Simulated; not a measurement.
Spin polarisation of the 5f5 shell in Pu3+. Start: [Rn] 5f(up 2.5, down 2.5); electrons of 5f are moved from spin down to spin up, other shells keep equal spins. Calculated with a radial shooting solver on a logarithmic mesh with Libxc functionals: non-relativistic Kohn-Sham, PBE, spin-polarised, spherical densities, point nucleus.

moment (Bohr magnetons)  E - E(0) (eV)  e(5f up) (eV)  e(5f down) (eV)  6p down minus up (eV)  6s down minus up (eV)  5d down minus up (eV)
0                                0.000        -34.838          -34.838                  0.000                 0.000                 0.000
1                               -0.156        -35.139          -34.515                  0.344                  0.430                  0.631
2                               -0.624        -35.420          -34.171                  0.689                  0.861                  1.263
3                               -1.406        -35.680          -33.804                  1.035                  1.294                  1.896
4                               -2.501        -35.920          -33.414                  1.384                  1.730                  2.530
5                               -3.912        -36.139          -33.000                  1.736                  2.171                  3.167

At moment 5 the spin-polarisation energy is -3.912 eV and the 5f exchange splitting 3.139 eV, that is 0.628 eV per Bohr magneton; E = -I m^2/4 would give I = 0.626 eV.

Timing: 6 timed runs behind this needed 0.33 to 0.35 s of wall time each (median 0.34 s), on one thread (processor not recorded).
